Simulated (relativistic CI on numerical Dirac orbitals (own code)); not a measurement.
What each ingredient does to the levels of Pa⁶⁺

Base calculation: Dirac-Coulomb-Breit CI, separate exchange-only KLI orbitals for each configuration, model QED (radiative potential, 1s self-energy scaled to tabulated hydrogen-like ionisation energies), unscaled Slater integrals.

Configurations in the expansion (outside the closed core [Xe] 4f14): 5d10 6s2 6p5, 5d10 6s 6p6, 5d10 6s2 6p4 6d, 5d10 6s2 6p4 5f, 5d10 6s2 6p4 6f, 5d10 6s 6p5 6d, 5d10 6s2 6p3 5f 6d, 5d10 6s2 6p4 7s, 5d10 6s2 6p4 6g, 5d10 6s2 6p4 7p, 5d10 6s 6p5 5f, 5d10 6s 6p4 5f2, 5d10 6s 6p5 6f, 5d10 6s2 6p3 5f 7s, 5d10 6s2 6p4 7d, 5d10 6s2 6p4 8s, 5d10 6p6 5f, 5d9 6s2 6p5 5f, 5d10 6s2 6p3 5f 5g, 5d10 6s 6p5 6g, 5d10 6s2 6p3 6d 6f, 5d10 6s2 6p4 8p, 5d10 6s 6p4 6d2, 5d10 6s2 6p4 5g, 5d10 6p6 7s, 5d10 6s2 6p3 5f 6g, 5d10 6s2 6p3 6f 7s, 5d10 6s2 6p3 6d2, 5d10 6s2 6p2 6d3, 5d10 6s2 6p2 5f 6d2, 5d10 6s2 6p2 6d2 6f, 5d10 6s 6p3 6d3, 5d10 6s2 6p2 6d2 7s, 5d10 6p5 5f2, 5d10 6p4 5f2 6d, 5d10 6p4 5f3, 5d10 6p4 5f2 6f, 5d10 6p4 5f2 7s. Double excitations out of closed p, d and f shells are left out; levels of such configurations are missing from the list, as are those of other unlisted configurations, and high levels can miss mixing partners. These lack a partner that the ground configuration has and come out too high: 5d10 6s2 6p4 6g, 5d10 6s2 6p4 7p, 5d10 6s 6p5 5f, 5d10 6s 6p5 6f, 5d10 6s2 6p4 7d.

The lowest level and the first level of each name with at least 55 % of one term (blank where a level has no safe partner in the second run):

| Level | Base (cm⁻¹) | Shift (cm⁻¹) |
| --- | --- | --- |
| 5d10 6s2 6p5 2P°_3/2 | 0.0 | 0.0 |
| 5d10 6s2 6p5 2P°_1/2 | 79200.4 | +65.9 |
| 5d10 6s2 6p4 5f 4F°_7/2 | 114749.4 | +2302.6 |
| 5d10 6s2 6p4 5f 2G°_9/2 | 123402.6 | +2357.6 |
| 5d10 6s2 6p4 5f 4D°_1/2 | 124420.7 | +2218.0 |
| 5d10 6s2 6p4 5f 4G°_11/2 | 124737.7 | +2237.7 |
| 5d10 6s2 6p4 5f 4F°_3/2 | 186793.5 | +1378.1 |
| 5d10 6s2 6p4 6d 4F_9/2 | 201251.0 | -177.6 |
| 5d10 6s2 6p4 5f 2H°_9/2 | 202575.8 | +1487.9 |
| 5d10 6s2 6p4 5f 2P°_1/2 | 206918.8 | +1304.5 |
| 5d10 6s2 6p4 5f 2D°_5/2 | 206978.4 | +1236.9 |
| 5d10 6s2 6p4 5f 2H°_11/2 | 208317.0 | +1271.7 |
| 5d10 6s2 6p4 7s 4P_5/2 | 261217.8 | -9.0 |
| 5d10 6s2 6p4 6d 4D_1/2 | 261250.3 | +78.8 |
| 5d10 6s2 6p4 6d 2G_9/2 | 286617.4 | +124.3 |

At this charge configurations can still be misplaced by up to about 7 % of their energy. Levels and lines within the n = 5 or 6 shells can be off by up to 10 % or somewhat more, and those that change n by about 2 %, since core polarisation is missing. Levels that differ in their count of f electrons can be misplaced by several ten thousand cm⁻¹, since the correlation energy of f electrons is missing or only estimated; rates across such gaps can be off by orders of magnitude.

Question: One thing was changed in a second run, which moved the levels as shown. Which?
A. one mean potential for all configurations
B. QED terms removed
C. P86 correlation estimate
D. configuration mixing switched off
E. Breit term removed

Answer: A. One mean potential for all configurations. One potential for all configurations removes the relaxation of the orbitals, which moves whole configurations and changes the integrals a little.

LS names give the leading component of a level, which can be under half, so a name can repeat, a term be missing and a line seem to break the LS rules.

Of two timed runs behind this, the shorter needed 9.3 s of wall time and the longer 11 s, on one thread of Intel Xeon 6975P-C (Granite Rapids). The hosts were shared with other jobs, which can slow a run.
